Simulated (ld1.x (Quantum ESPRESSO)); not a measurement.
**Pseudopotential generation for neptunium (Np): TM, PBE, scalar-relativistic.**

- Element: neptunium
- Generator: ld1.x (Quantum ESPRESSO) 7.5
- Type: norm-conserving Troullier–Martins (Kleinman–Bylander form)
- Functional: PBE
- Relativity: scalar-relativistic
- Frozen core: [Xe] 4f14 5d10
- Valence charge: 15
- Reference configuration: 5f3.5 6s2 6p6 6d1.5 7s2 7p0
- Partial waves: 6p (bound): rc 1.85 bohr; 6d (bound): rc 3.90 bohr; 5f (bound): rc 1.35 bohr; 6s (bound): rc 1.45 bohr
- Local potential: the s channel
- Core correction: a·sin(br)/r model core inside 1.35 bohr

Occupied shells without a wave of their own: 7s. They enter only through the test configuration that unscreens the potential, and ld1.x also counts them in the model core charge.

* Cutoffs needed: 120 Ry and 140 Ry (the cutoffs (Ry, on a coarse ladder) from which the occupation-weighted sum of valence levels, in a spherical-Bessel basis at the reference potential, stays within 10 and 1 mRy of its value at 400 Ry)
* Ghost test: no extra level below or beside the all-electron valence levels (p, d, f, s tested) (spherical-Bessel basis up to 400 Ry, 20 bohr box)
* Largest excitation error: -1366 meV (all-electron minus pseudo) for 5f3 6s2 6p6 6d0 7s0 7p0, out of 7 test configurations

ld1.x takes every shell without a wave as core, so the model core holds the 7s electrons as well and exchange and correlation see them twice. This cancels in the reference configuration, but the file is broken for other ones, and its errors say nothing about a proper core correction.

Time and hardware: the run behind this needed 2 s of wall time on one thread (processor not recorded).
